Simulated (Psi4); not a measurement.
BBr2, doublet, at a GFN2-xTB geometry.

Psi4 was given this input:
```
memory 2 GB

molecule {
0 2
Br   -1.63757191   -0.08958501    0.00510133
B    -0.01549352    0.82472876   -0.03127262
Br    1.63978527   -0.02823338   -0.00063381
}

set {
  basis 6-31g
  reference uks
}

energy('pbe0')
print_variables()
```

Question: What does this run give for the nuclear repulsion energy, <S^2>, number of basis functions, dipole moment, total energy?

Answer: 
The nuclear repulsion energy is 297.2087 Eh and the <S^2> comes out as 0.754. The number of basis functions is 67 and the dipole moment is 0.28 D. The total energy is -5171.4246 Eh.

These values belong to the state on which the SCF converged, which isn't shown to be the lowest.
